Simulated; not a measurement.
Reaction: SiO2 (SMILES O=[Si]=O) → SiO2+ (parent SMILES O=[Si]=O, doublet) + e-
Each species at its own B3LYP-D3(BJ)/def2-TZVP minimum.

Quantity: adiabatic ionisation energy (electronic), in eV. Radicals and triplets start from unrestricted determinants; spin-orbit coupling is neglected. CBS(X,Y): correlation extrapolated as X^-3, Hartree-Fock from the larger set (Q,5: extrapolated as (X+1)exp(-9√X)). A bracket is a step between two methods taken in the basis named. Functionals run without relativity, which enters their differences from the composite value. 'core' is core correlation in cc-pwCVTZ (1s frozen past Ne), 'X2C' scalar relativity in cc-pVTZ-DK, both at CCSD(T). The T1 diagnostic of O2Si (O=[Si]=O, singlet) reaches 0.027 in the sets run. The UHF reference of O2Si+ (parent SMILES O=[Si]=O, doublet) is spin-contaminated (<S^2> up to 0.40 over the pure value in the sets run). The determinant of O2Si+ (parent SMILES O=[Si]=O, doublet) is a saddle point of the SCF energy; a lower one exists, which strains HF and MP2 and can also affect the coupled-cluster values built on it. The spin of O2Si+ (parent SMILES O=[Si]=O, doublet) was assumed.

CCSD(T)/CBS(cc-pV(Q+d)Z,cc-pV(5+d)Z) + [CCSDT(Q) - CCSD(T)]/cc-pV(T+d)Z + core + X2C gives 12.66 eV.

Problem. What does PBE/def2-TZVPD give here, and how do the other levels compare?

Solution. PBE gives 12.19 eV, 0.47 eV below it. Differences of the others: r2SCAN/def2-TZVPD -0.37; B3LYP/def2-TZVPD -0.20; PBE0/def2-TZVPD -0.21; CCSD(T)/CBS(cc-pV(Q+d)Z,cc-pV(5+d)Z) + core + X2C 0.12 eV.
